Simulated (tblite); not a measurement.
C2H13BO2Si3.
Numbering: `[OH:1][B:2]([OH:3])[SiH2:4][CH2:5][SiH2:6][CH2:7][SiH3:8]` (hydrogens: H9 on O1; H10 on O3; H11, H12 on Si4; H13, H14 on C5; H15, H16 on Si6; H17, H18 on C7; H19, H20, H21 on Si8)

Computed with GFN2-xTB (tblite), gas phase: L-BFGS steps from a force-field or distance-geometry start until the largest atomic force falls under 0.01 eV/Å.

Step 10: E = -693.7673 eV
```
atom  x, y, z in Å  |  force x, y, z in eV/Å
O1     -3.3759    0.5367   -0.0998    0.759   0.408   0.370
B2     -2.6383   -0.1968    0.7973    0.390  -0.767  -0.418
O3     -2.2403    0.0229    2.0946    0.294   0.660  -0.697
Si4    -1.6679   -1.7935   -0.1277   -0.345   0.691   0.364
C5     -0.5972   -0.8269   -1.4314   -0.009  -0.039   0.176
Si6     0.5645    0.5420   -0.8021    0.062  -0.135   0.136
C7      1.8203   -0.1810    0.4427    0.123   0.227  -0.018
Si8     3.0346    1.1242    1.1154   -0.100  -0.028  -0.070
H9     -3.4267    1.5044   -0.1832   -0.140  -0.571   0.613
H10    -2.0198    0.8728    2.5202   -0.692  -0.439  -0.476
H11    -2.3504   -2.9143   -0.8661    0.215   0.415   0.277
H12    -0.6453   -2.4074    0.7659   -0.252  -0.065  -0.147
H13    -1.2476   -0.4040   -2.1897   -0.212   0.108  -0.014
H14     0.0010   -1.5545   -1.9624    0.233  -0.240  -0.139
H15    -0.2105    1.5886   -0.1104   -0.074   0.036   0.024
H16     1.2958    1.2615   -1.8778   -0.138  -0.214   0.085
H17     1.2881   -0.6539    1.2668   -0.060   0.072   0.019
H18     2.3878   -0.9819   -0.0278    0.023  -0.010  -0.091
H19     2.2591    2.1796    1.7889    0.089  -0.077   0.015
H20     4.0116    0.5556    2.0673   -0.160   0.052  -0.149
H21     3.7482    1.7428   -0.0154   -0.007  -0.084   0.140
```

Step 11: E = -693.8894 eV
```
atom  x, y, z in Å  |  force x, y, z in eV/Å
O1     -3.3331    0.5316   -0.1133    0.406  -0.317   0.256
B2     -2.6333   -0.1807    0.8015    0.632  -1.607  -1.115
O3     -2.2041    0.0201    2.0575    0.139  -0.101  -0.339
Si4    -1.6750   -1.7392   -0.1181   -0.084  -0.007   0.168
C5     -0.5811   -0.8227   -1.4497   -0.337  -0.270   0.264
Si6     0.5634    0.5277   -0.7887   -0.022   0.067   0.088
C7      1.8252   -0.1901    0.4413    0.004   0.217   0.003
Si8     3.0225    1.1183    1.1096    0.028   0.125  -0.033
H9     -3.4253    1.4692   -0.1275   -0.328   0.861   0.400
H10    -2.0683    0.8559    2.4745   -0.360   0.801   0.319
H11    -2.3379   -2.8892   -0.8471    0.178   0.521   0.275
H12    -0.6643   -2.4125    0.7578   -0.273   0.067  -0.137
H13    -1.2778   -0.3865   -2.1732    0.265  -0.144  -0.006
H14     0.0256   -1.5802   -1.9526   -0.174   0.158  -0.122
H15    -0.2134    1.5905   -0.1116   -0.033  -0.045   0.030
H16     1.2778    1.2368   -1.8613    0.019  -0.055  -0.093
H17     1.2745   -0.6309    1.2752    0.132  -0.109  -0.124
H18     2.4016   -0.9769   -0.0496   -0.144  -0.021   0.139
H19     2.2638    2.1780    1.7926    0.045  -0.070   0.006
H20     4.0002    0.5595    2.0560   -0.084  -0.015  -0.057
H21     3.7501    1.7380   -0.0079   -0.009  -0.056   0.079
```

Q: Estimate the geometry and energy of step 12. (The exact step hangs on the optimiser's Hessian estimate; all steps are aligned on step 11, rigid shifts and turns removed.)

A: E = -693.8982 eV, largest force 2.287 eV/Å
```
atom  x, y, z in Å  |  force x, y, z in eV/Å
O1     -3.2420    0.5402   -0.1460   -0.679   2.158   0.335
B2     -2.6093   -0.1844    0.7881    0.763  -1.452  -1.192
O3     -2.1216    0.0354    2.0046   -0.060   1.823   1.301
Si4    -1.7116   -1.7501   -0.1107    0.541  -0.359  -0.225
C5     -0.5935   -0.8351   -1.4448   -0.378  -0.358   0.233
Si6     0.5574    0.5180   -0.7896   -0.137   0.153   0.089
C7      1.8303   -0.1815    0.4403   -0.080   0.072  -0.014
Si8     3.0279    1.1157    1.1157    0.051   0.208  -0.019
H9     -3.4979    1.5110   -0.0592    0.381  -1.556   0.142
H10    -2.1556    0.9044    2.5089   -0.192  -1.230  -0.911
H11    -2.3129   -2.9372   -0.8665    0.075   0.723   0.387
H12    -0.6779   -2.4574    0.7266   -0.374   0.174  -0.087
H13    -1.3022   -0.3981   -2.1641    0.428  -0.198   0.056
H14     0.0185   -1.5981   -1.9484   -0.337   0.298  -0.038
H15    -0.2139    1.5966   -0.1246   -0.012  -0.109   0.034
H16     1.2605    1.2390   -1.8608    0.051  -0.081  -0.136
H17     1.2700   -0.6205    1.2712    0.189  -0.116  -0.144
H18     2.4069   -0.9707   -0.0511   -0.175   0.005   0.179
H19     2.2834    2.1795    1.8031    0.003  -0.047   0.021
H20     4.0099    0.5692    2.0619   -0.068  -0.068  -0.028
H21     3.7645    1.7407    0.0109    0.009  -0.042   0.017
```

The energy changes by -0.0088 eV. The first-order estimate −F·Δx gives -0.2416 eV and the mean of the old and new forces, exact on a quadratic surface, +0.0206 eV. The step makes an angle of 68° with the force vector and moves no atom by more than 0.108 Å.

What follows is the cost of the whole relaxation. On one thread of an Arm Neoverse V1, shared host with 32 logical CPUs at a one-minute load of 10, this took 1.7 s wall.
